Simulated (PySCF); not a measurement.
# Radial density of Po⁷⁷⁺ (polonium, charge +77)

BHandHLYP, [He] 2s2 2p3, high-spin 4S determinant. Computed with PySCF 2.14 in an even-tempered Gaussian basis (18 s from 62 bohr⁻², ratio 2.2; 13 p from 80 bohr⁻², ratio 2.2; 5 d from 290 bohr⁻², ratio 2.4; 5 f from 440 bohr⁻², ratio 2.4; 4 g from 660 bohr⁻², ratio 2.4), with scalar relativity by spin-free X2C-1e.

```json
{"r (bohr)": "0.0128", "4πr²ρ (e/bohr)": "103.6", "4πr²(ρα − ρβ)": "7.8971"}
{"r (bohr)": "0.0215", "4πr²ρ (e/bohr)": "69.43", "4πr²(ρα − ρβ)": "23.9946"}
{"r (bohr)": "0.0362", "4πr²ρ (e/bohr)": "74.89", "4πr²(ρα − ρβ)": "46.3255"}
{"r (bohr)": "0.0610", "4πr²ρ (e/bohr)": "73.25", "4πr²(ρα − ρβ)": "40.5629"}
{"r (bohr)": "0.103", "4πr²ρ (e/bohr)": "17.53", "4πr²(ρα − ρβ)": "9.2058"}
{"r (bohr)": "0.172", "4πr²ρ (e/bohr)": "0.3769", "4πr²(ρα − ρβ)": "0.2114"}
{"r (bohr)": "0.290", "4πr²ρ (e/bohr)": "0.0001811", "4πr²(ρα − ρβ)": "0.0001"}
```

Densities and radii are taken from the X2C orbitals without a picture-change correction, which distorts them close to the nucleus.

Spin-orbit coupling, which splits the p, d and f shells strongly at this Z, is absent. Spin-orbit coupling is strong in this species (close to jj coupling), so the high-spin LS determinant is a model state, not a physical level.
